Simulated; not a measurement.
The gradient vanishes at this geometry of [SnH2(OH)3]− (point group Cs).

```xyz
9

Sn    -0.3884     0.0000    -0.1541
O     -0.0607     0.0000     1.9676
H     -0.9255     0.0000     2.4109
O     -0.2197     0.0000    -2.2453
H      0.7413     0.0000    -2.3984
O      1.6586     0.0000    -0.1542
H      1.8605     0.0000     0.7999
H     -1.3331     1.4823    -0.1133
H     -1.3331    -1.4823    -0.1133
```
Charge -1, spin multiplicity 1.

Q: Is this stationary point a minimum or a saddle point for PBE-D3(BJ)/def2-TZVPD with def2 ECPs, restricted? Give the evidence from the Hessian.

A: First-order saddle, 196i cm⁻¹. Vibrational wavenumbers (cm⁻¹): 196i, 61, 168, 225, 225, 384 (the lowest ones). The lowest imaginary mode moves mainly H3. Stepping along it and relaxing lowers the energy by 1.08 kcal/mol: the bonds are kept, in a shape that is trigonal bipyramidal, trans O/O (that point against this one: another conformation, H–O–Sn–O torsions 2/6/101/179° against 0/180°), and the point group is then C1 (minimum). The finite-difference Hessian keeps the D3 coordination weights fixed.
